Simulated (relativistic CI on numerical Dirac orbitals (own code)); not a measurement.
## Sensitivity of the levels of Ra LIX to α and to the nuclear radius

These numbers are calculated, not measured: Dirac-Coulomb-Breit CI, KLI orbitals optimised for each configuration, derivatives by finite differences, unscaled Slater integrals, QED left out (own radial code, finite nucleus).

Configuration list (outside the closed core [Ar] 3d10): 4s2, 4s 4p, 4p2, 4s 4d, 4s 4f, 4d2, 4p 4d, 4f2. Levels of other configurations are missing.

With x = (α/α₀)² − 1 an excitation energy changes as ω = ω₀ + qx; K = 2q/ω₀ is the relative enhancement. Terms are leading LS components, so labels can repeat. The field-shift factor is F = δν/δ⟨r²⟩ for the transition from the lowest level.

Lowest level 4s2 1S_0.

```csv
Level,ω₀ (cm⁻¹),q (cm⁻¹),K,F (GHz/fm²)
4s 4p 3P°_0,986380,259500,0.526,-8610
4s 4p 3P°_1,1069134,279100,0.522,-8650
4p2 3P_0,2246209,559100,0.498,-17300
4s 4p 3P°_2,3016034,2.978e+06,1.97,-9610
4s 4p 1P°_1,3198191,2.975e+06,1.86,-9620
4p2 3P_1,4205329,3.259e+06,1.55,-18300
4p2 1D_2,4218273,3.251e+06,1.54,-17900
4s 4d 3D_1,4710879,3.082e+06,1.31,-9570
4s 4d 3D_2,4763543,3.108e+06,1.3,-9810
4s 4d 3D_3,5129868,3.52e+06,1.37,-9540
4s 4d 1D_2,5222156,3.54e+06,1.36,-9840
4p 4d 3F°_2,5746451,3.354e+06,1.17,-18300
4p 4d 3D°_1,5938579,3.373e+06,1.14,-18300
```

At this charge energies of transitions that change n are usually good to better than 1 %, and those within a shell (Δn = 0) to a few per cent.
